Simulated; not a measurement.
The gradient vanishes at this geometry of AlCl(OH)2.

```xyz
6

Al     0.0851     0.0000     0.0030
Cl     2.1919     0.0000     0.0796
O     -0.8000     1.4505    -0.0289
H     -0.3385     2.3002    -0.0123
O     -0.8000    -1.4505    -0.0289
H     -0.3385    -2.3002    -0.0123
```
Charge 0, spin multiplicity 1.

Q: Minimum or saddle, according to PBE/def2-TZVP, restricted?

A: Minimum. Harmonic wavenumbers (cm⁻¹): 173, 212, 249, 300, 359, 465, 630, 689, 784, 930, 3804, 3805.
